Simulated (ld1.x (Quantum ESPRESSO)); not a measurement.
## phosphorus: RRKJ pseudisation with LDA (PZ), scalar-relativistic reference atom.

The input file (ld1.x (Quantum ESPRESSO) 7.5):

```
&input
   title='P', zed=15., rel=1, dft='PZ', iswitch=3,
   config='[Ne] 3s2 3p3 3d-2',
   nld=3, rlderiv=1.65, eminld=-3.0, emaxld=5.0, deld=0.02
 /
 &inputp
   pseudotype=2, tm=.false., lloc=0,
   nlcc=.true., new_core_ps=.true.,
   file_pseudopw='P.UPF', file_wfcaegen='ae.wfc', file_wfcncgen='nc.wfc', file_beta='beta', file_chi='chi'
 /
3
3P  2  1   3.00   0.00  1.20  1.20  0.0
3D  3  2  -2.00   0.15  1.35  1.35  0.0
3S  1  0   2.00   0.00  1.50  1.50  0.0
 &test
   configts(1)='3s2 3p3'
 /
```

Command:

```bash
ld1.x < P.in > P.out
```

Output (shortened: banner, matrices, multipoles, cross overlaps and the repeated all-electron block are left out):

```
Program LD1 v.7.5
     --------------------------- All-electron run ----------------------------

     P
     scalar relativistic calculation

     atomic number is 15.00
     dft =PZ   lsd =0 sic =0 latt =0  beta=0.20 tr2=1.0E-14
     Exchange-correlation= PZ
                           (   1   1   0   0   0   0   0)
     mesh =1147 r(mesh) = 101.18493 a.u. xmin = -7.00 dx = 0.01250
     1 Ry =  13.60569312 eV, c = 137.03599908

     n l     nl                  e(Ry)          e(Ha)          e(eV)
     1 0     1S 1( 2.00)      -152.5886       -76.2943     -2076.0737
     2 0     2S 1( 2.00)       -12.7258        -6.3629      -173.1430
     2 1     2P 1( 6.00)        -9.1517        -4.5758      -124.5148
     3 0     3S 1( 2.00)        -1.0305        -0.5153       -14.0211
     3 1     3P 1( 3.00)        -0.4118        -0.2059        -5.6027

     final scf error:  8.3E-15 reached in  24 iterations

     Etot =    -681.573995 Ry,    -340.786998 Ha,   -9273.286620 eV

     Ekin =     683.095653 Ry,     341.547827 Ha,    9293.989829 eV
     Encl =   -1627.779203 Ry,    -813.889602 Ha,  -22147.064314 eV
     Eh   =     306.786442 Ry,     153.393221 Ha,    4174.042178 eV
     Exc  =     -43.676886 Ry,     -21.838443 Ha,    -594.254312 eV

     normalization and overlap integrals

     s(1S/1S) =  1.000000  <r> =   0.1039  <r2> =    0.0145  r(max) =   0.0675
     s(2S/2S) =  1.000000  <r> =   0.5220  <r2> =    0.3251  r(max) =   0.4187
     s(2P/2P) =  1.000000  <r> =   0.4863  <r2> =    0.2972  r(max) =   0.3515
     s(3S/3S) =  1.000000  <r> =   1.8935  <r2> =    4.1843  r(max) =   1.5557
     s(3P/3P) =  1.000000  <r> =   2.3728  <r2> =    6.7910  r(max) =   1.8302

     ------------------------ End of All-electron run ------------------------

     --------------------- Generating NC pseudopotential ---------------------

      Generating local pot.: lloc=0, matching radius rcloc =   1.5000

      Computing core charge for nlcc:

       r > 0.99 : true rho core
      Core charge pseudized with two Bessel functions
      Integrated core pseudo-charge :   4.52

      Wfc   3P  rcut= 1.212  Estimated cut-off energy=      114.68 Ry
      This function has    0 nodes for 0 < r <    1.212

      Wfc   3D  rcut= 1.339  Estimated cut-off energy=      125.34 Ry
      This function has    0 nodes for 0 < r <    1.339

     ------------------- End of pseudopotential generation -------------------

     Computing logarithmic derivative in   1.64579
     Computing logarithmic derivative in   1.64579
     Computing the partial wave expansion
       no projector for channel:   0
     R is outside the sphere for l=    1 j= 0.00
     R is outside the sphere for l=    2 j= 0.00

     ---------------------- Testing the pseudopotential ----------------------

     P
     scalar relativistic calculation

     atomic number is 15.00   valence charge is  5.00
     dft =PZ   lsd =0 sic =0 latt =0  beta=0.20 tr2=1.0E-14
     mesh =1147 r(mesh) = 101.18493 xmin = -7.00 dx = 0.01250

     n l     nl             e AE (Ry)        e PS (Ry)    De AE-PS (Ry)
     1 0     3S   1( 2.00)       -1.03053       -1.03054        0.00001
     2 1     3P   1( 3.00)       -0.41179       -0.41179       -0.00000

     eps = 7.5E-15  iter = 24

     Etot =    -681.573995 Ry,    -340.786998 Ha,   -9273.286620 eV
     Etotps =   -21.334036 Ry,     -10.667018 Ha,    -290.264343 eV

     Ekin =       4.749858 Ry,       2.374929 Ha,      64.625111 eV
     Encl =     -24.012485 Ry,     -12.006243 Ha,    -326.706506 eV
     Ehrt =      10.405717 Ry,       5.202859 Ha,     141.576996 eV
     Ecxc =     -11.760995 Ry,      -5.880498 Ha,    -160.016491 eV
     (Ecc =      -8.398689 Ry,      -4.199344 Ha,    -114.269979 eV)
     Epseu=      -0.716131 Ry,      -0.358065 Ha,      -9.743454 eV

     ---------------------- End of pseudopotential test ----------------------
```

Generation and configuration tests took about 1.9 s on one core of a shared server CPU.

Transferability test of the new file with ld1.x, input:

```
&input
   title='P', zed=15., rel=1, dft='PZ', iswitch=2,
   config='[Ne] 3s2 3p3 3d-2'
 /
 &test
   file_pseudo='P.UPF', nconf=10,
   configts(1)='3s2 3p3',
   configts(2)='3s2 3p2',
   configts(3)='3s2 3p1',
   configts(4)='3s2 3p0',
   configts(5)='3s2 3p2.5',
   configts(6)='3s1 3p3',
   configts(7)='3s0 3p5',
   configts(8)='3s1 3p4',
   configts(9)='3s2 3p3', lsdts(9)=1,
   configts(10)='3s2 3p2', lsdts(10)=1
 /
```

```bash
ld1.x < P.test.in > P.test.out
```

Pseudopotential blocks of its output, shortened (energy terms left out):

```
     ---------------------- Testing the pseudopotential ----------------------

     n l     nl             e AE (Ry)        e PS (Ry)    De AE-PS (Ry)
     1 0     3S   1( 2.00)       -1.03053       -1.03054        0.00001
     2 1     3P   1( 3.00)       -0.41179       -0.41179       -0.00000

     eps = 7.1E-15  iter = 18

     Etot =    -681.573995 Ry,    -340.786998 Ha,   -9273.286620 eV
     Etotps =   -21.334034 Ry,     -10.667017 Ha,    -290.264322 eV

     ---------------------- End of pseudopotential test ----------------------

          ---------------------- Testing the pseudopotential ----------------------

     n l     nl             e AE (Ry)        e PS (Ry)    De AE-PS (Ry)
     1 0     3S   1( 2.00)       -1.71439       -1.71345       -0.00094
     2 1     3P   1( 2.00)       -1.05150       -1.05085       -0.00065

     eps = 1.5E-15  iter =  9

     Etot =    -680.852182 Ry,    -340.426091 Ha,   -9263.465844 eV
     Etotps =   -20.612449 Ry,     -10.306224 Ha,    -280.446653 eV
     dEtot_ae =       0.721814 Ry
     dEtot_ps =       0.721585 Ry,   Delta E=       0.000228 Ry

     ---------------------- End of pseudopotential test ----------------------

          ---------------------- Testing the pseudopotential ----------------------

     n l     nl             e AE (Ry)        e PS (Ry)    De AE-PS (Ry)
     1 0     3S   1( 2.00)       -2.50017       -2.49760       -0.00257
     2 1     3P   1( 1.00)       -1.79307       -1.79135       -0.00171

     eps = 1.2E-16  iter =  8

     Etot =    -679.437371 Ry,    -339.718686 Ha,   -9244.216371 eV
     Etotps =   -19.198745 Ry,      -9.599373 Ha,    -261.212238 eV
     dEtot_ae =       2.136624 Ry
     dEtot_ps =       2.135289 Ry,   Delta E=       0.001335 Ry

     ---------------------- End of pseudopotential test ----------------------

          ---------------------- Testing the pseudopotential ----------------------

     n l     nl             e AE (Ry)        e PS (Ry)    De AE-PS (Ry)
     1 0     3S   1( 2.00)       -3.36238       -3.35884       -0.00355
     2 1     3P   1( 0.00)       -2.61283       -2.61133       -0.00149

     eps = 5.4E-15  iter =  6

     Etot =    -677.240161 Ry,    -338.620080 Ha,   -9214.321795 eV
     Etotps =   -17.003274 Ry,      -8.501637 Ha,    -231.341322 eV
     dEtot_ae =       4.333835 Ry
     dEtot_ps =       4.330761 Ry,   Delta E=       0.003074 Ry

     ---------------------- End of pseudopotential test ----------------------

          ---------------------- Testing the pseudopotential ----------------------

     n l     nl             e AE (Ry)        e PS (Ry)    De AE-PS (Ry)
     1 0     3S   1( 2.00)       -1.35757       -1.35722       -0.00035
     2 1     3P   1( 2.50)       -0.71699       -0.71674       -0.00024

     eps = 9.3E-15  iter = 13

     Etot =    -681.293153 Ry,    -340.646577 Ha,   -9269.465571 eV
     Etotps =   -21.053229 Ry,     -10.526615 Ha,    -286.443777 eV
     dEtot_ae =       0.280842 Ry
     dEtot_ps =       0.280805 Ry,   Delta E=       0.000037 Ry

     ---------------------- End of pseudopotential test ----------------------

          ---------------------- Testing the pseudopotential ----------------------

     n l     nl             e AE (Ry)        e PS (Ry)    De AE-PS (Ry)
     1 0     3S   1( 1.00)       -1.76527       -1.76340       -0.00187
     2 1     3P   1( 3.00)       -1.09460       -1.09349       -0.00111

     eps = 3.5E-15  iter = 11

     Etot =    -680.185369 Ry,    -340.092684 Ha,   -9254.393396 eV
     Etotps =   -19.946144 Ry,      -9.973072 Ha,    -271.381109 eV
     dEtot_ae =       1.388626 Ry
     dEtot_ps =       1.387891 Ry,   Delta E=       0.000736 Ry

     ---------------------- End of pseudopotential test ----------------------

          ---------------------- Testing the pseudopotential ----------------------

     n l     nl             e AE (Ry)        e PS (Ry)    De AE-PS (Ry)
     1 0     3S   1( 0.00)       -1.12997       -1.12863       -0.00134
     2 1     3P   1( 5.00)       -0.48998       -0.48946       -0.00052

     eps = 6.9E-15  iter = 15

     Etot =    -680.314501 Ry,    -340.157251 Ha,   -9256.150329 eV
     Etotps =   -20.075289 Ry,     -10.037645 Ha,    -273.138224 eV
     dEtot_ae =       1.259494 Ry
     dEtot_ps =       1.258745 Ry,   Delta E=       0.000749 Ry

     ---------------------- End of pseudopotential test ----------------------

          ---------------------- Testing the pseudopotential ----------------------

     n l     nl             e AE (Ry)        e PS (Ry)    De AE-PS (Ry)
     1 0     3S   1( 1.00)       -1.08248       -1.08188       -0.00060
     2 1     3P   1( 4.00)       -0.45253       -0.45230       -0.00022

     eps = 5.3E-15  iter = 11

     Etot =    -680.949551 Ry,    -340.474776 Ha,   -9264.790627 eV
     Etotps =   -20.709758 Ry,     -10.354879 Ha,    -281.770613 eV
     dEtot_ae =       0.624444 Ry
     dEtot_ps =       0.624276 Ry,   Delta E=       0.000168 Ry

     ---------------------- End of pseudopotential test ----------------------

          ---------------------- Testing the pseudopotential ----------------------

     n l     nl             e AE (Ry)        e PS (Ry)    De AE-PS (Ry)
     1 0     3S   1( 1.00)       -1.08304       -1.08379        0.00074
     2 1     3P   1( 3.00)       -0.45936       -0.45955        0.00019
     1 0     3S   2( 1.00)       -0.91190       -0.91170       -0.00020
     2 1     3P   2( 0.00)       -0.30668       -0.30682        0.00014

     eps = 6.4E-15  iter = 22

     Etot =    -681.684973 Ry,    -340.842487 Ha,   -9274.796550 eV
     Etotps =   -21.445049 Ry,     -10.722524 Ha,    -291.774755 eV
     dEtot_ae =      -0.110978 Ry
     dEtot_ps =      -0.111015 Ry,   Delta E=       0.000037 Ry

     ---------------------- End of pseudopotential test ----------------------

          ---------------------- Testing the pseudopotential ----------------------

     n l     nl             e AE (Ry)        e PS (Ry)    De AE-PS (Ry)
     1 0     3S   1( 1.00)       -1.76627       -1.76591       -0.00036
     2 1     3P   1( 2.00)       -1.09958       -1.09903       -0.00056
     1 0     3S   2( 1.00)       -1.62942       -1.62848       -0.00094
     2 1     3P   2( 0.00)       -0.97279       -0.97250       -0.00029

     eps = 3.7E-15  iter = 11

     Etot =    -680.914121 Ry,    -340.457061 Ha,   -9264.308578 eV
     Etotps =   -20.674265 Ry,     -10.337133 Ha,    -281.287712 eV
     dEtot_ae =       0.659874 Ry
     dEtot_ps =       0.659769 Ry,   Delta E=       0.000105 Ry

     ---------------------- End of pseudopotential test ----------------------
```
